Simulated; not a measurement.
Reactions of C₃H₅F₃O, SMILES `FCOCC(F)F`.

Computed with an electronic-structure code on PBE0-D4/def2-TZVP structures; ΔE is electronic, products minus reactants. CBS: MP2 limit from def2 TZ/QZ plus the TZ coupled-cluster correction, frozen cores. This one scheme is used for every species, atoms too. Open shells (•) are unrestricted, without spin–orbit coupling. Spin–orbit coupling would lower the free atoms: a little for C, F, O. Bonds to Br are less sure, by a few kJ/mol each and by 10 to 20 or more in all where they break to atoms, as the def2 sets lack core-valence functions. Scalar relativity is left out up to krypton. Each species was taken in one conformer, which may not be the lowest.

| reaction | CCSD(T)/CBS(def2) (eV) |
| --- | --- |
| `FCOCC(F)F` + H₂S → `FCOCS` + `FCF` | ? |
| `FCOCC(F)F` → `CC(F)OC(F)F` | -0.63 |
| `FCOCC(F)F` + HBr → `FC(F)Br` + `COCF` | 0.43 |
| `FCOCC(F)F` → `FCOCF` + `[CH]F` | 3.98 |
| `FCOCC(F)F` + H₂ → `CC(F)F` + `OCF` | -1.12 |
| `FCOCC(F)F` → 3 C• + 3 F• + 5 H• + O• | 49.15 |
| `FCOCC(F)F` + H₂ → `FCCOCF` + H–F | ? |
| `FCOCC(F)F` → `F[C]F` + `COCF` | 2.65 |
| `FCOCC(F)F` + `OC(F)(F)F` → `FC(F)OC(F)(F)F` + `COCF` | 0.37 |
| `FCOCC(F)F` + NH₃ → `NCOCF` + `FCF` | ? |

(1) Fill in the missing values. (Best estimate.)

Largest T1 diagnostic: 0.018, for `[CH]F`.

Answers

(1) The calculation gave: `FCOCC(F)F` + H₂S → `FCOCS` + `FCF`: +0.34 eV; `FCOCC(F)F` + H₂ → `FCCOCF` + H–F: -0.73 eV; `FCOCC(F)F` + NH₃ → `NCOCF` + `FCF`: +0.29 eV.

Wall times of runs on species here (2 to 12 atoms): PBE0-D4/def2-TZVP relaxation (20 runs), 0.15 s to 2.5 min each on 2 to 4 threads, plus one NVIDIA H100 GPU for 3 of the runs; PBE0-D4/def2-TZVP vibrational analysis (16 runs), 0.15 s to 2.4 min each on 2 to 4 threads. They ran on various AMD EPYC, Arm Neoverse and Intel Xeon processors (where recorded). Some hosts and some GPUs were shared with other jobs. The program was a development build.
